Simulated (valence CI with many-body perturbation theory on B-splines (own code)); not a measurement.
**Questions on Hs XXXVI**

Level of theory: configuration interaction combined with many-body perturbation theory (CI+MBPT): five valence electrons over a frozen Dirac-Fock core [Xe] 4f14, radial functions for each j: 7 s, 7 p, 8 d, 6 f, 4 g, 1 h, with the one-electron correlation potential Σ1, the two-electron term Σ2, the three-electron term Σ3, Breit, model QED; selected CI, second order for the rest, scaled by the run's own slope (own B-spline code, finite nucleus).

No measured spectrum was set against this ion. As an estimate, large intervals hold to a few tenths of a per cent, small ones and those within an open d or f shell to about a per cent. Among the levels kept, up to 280 cm⁻¹ of a level comes from second order outside the variational space, and about a tenth of that is noise between levels of different J, which matters for small intervals. Only levels of the ground parity were solved; by the run's estimate the other parity begins above the list, which can be wrong where configurations are misplaced.

Levels are named by their leading jj configuration (3d3/2^4 stands for four electrons in 3d with j = 3/2), which in mixed levels can hold well under half, so a name can repeat and another be missing.

Rates and lifetimes use the calculated energies. Strong lines usually hold to 10 to 20 %, long lifetimes can be off by a factor of two.

**Question.** What is the ground level?

**Answer.** (5d3/2^4 5d5/2) J=5/2, composition 27 % 5d⁵ ²D + 23 % 5d⁵ ⁴P + 19 % 5d⁵ ²F, g = 1.251.

**Question.** How well does LS coupling describe the low levels?

**Answer.** Among the lowest 20 levels the leading LS term, summed over configurations, holds 49 % on average. For single configurations the figures are 49 % in LS and 98 % in jj coupling. Terms mix most in the J = 5/2 level at 0.000 eV, where the leading one holds 27 %.

**Question.** What is the ionisation energy?

**Answer.** 1181 eV; NIST lists 1180 ± 5 eV (theoretical).

Time and hardware: the run behind this needed 4.6 min (wall time) on one thread of Arm Neoverse N1. The host was shared, so the time is rough.
